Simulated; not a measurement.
Values are calculated unless marked as measured or tabulated.
Ionisation of Cm, [Rn] 5f7 6d1 7s2, to Cm+, [Rn] 5f7 7s2, under several functionals. Dirac Kohn-Sham, spin-unpolarised, spherical densities, point nucleus; open shells are shared between the two j in proportion to 2j + 1; a radial shooting solver on a logarithmic mesh with Libxc functionals.

| functional | E(Cm) (hartree) | Exc (hartree) | IE (eV) | -e(HOMO) (eV) | <r> HOMO (bohr) | IE error (eV) |
|---|---|---|---|---|---|---|
| RPBE | -31367.1912 | -519.3568 | 5.143 | 1.754 | 3.361 | -0.849 |
| OLYP | -31376.2625 | -528.6998 | 4.954 | 1.555 | 3.386 | -1.038 |
| BLYP | -31367.7723 | -519.9319 | 5.093 | 1.673 | 3.354 | -0.899 |
| LDA (Slater exchange, Perdew-Wang correlation) | -31350.9015 | -502.9329 | 5.437 | 1.974 | 3.286 | -0.555 |
| exchange-only PBE | -31360.3624 | -512.4493 | 4.433 | 1.164 | 3.568 | -1.559 |

NIST Atomic Spectra Database: 5.992 eV (measured). Closest: LDA (Slater exchange, Perdew-Wang correlation). The Delta-SCF values span 1.00 eV, the total energies 25.36 hartree. The highest occupied level is 6d5/2. Spin polarisation and multiplet splitting are left out, so open shells lie too high by an amount that depends on their filling. Sharing an open shell by 2j + 1 raises it above the true ground level by a part of the spin-orbit splitting, which enters the differences from NIST.

Beside tabulated values, note that spin-unpolarised runs miss the spin-polarisation part of the exchange energy of open shells.

Cost: 10 timed runs behind this took 0.21 to 0.23 s of wall time each (median 0.22 s), on one thread (processor not recorded).
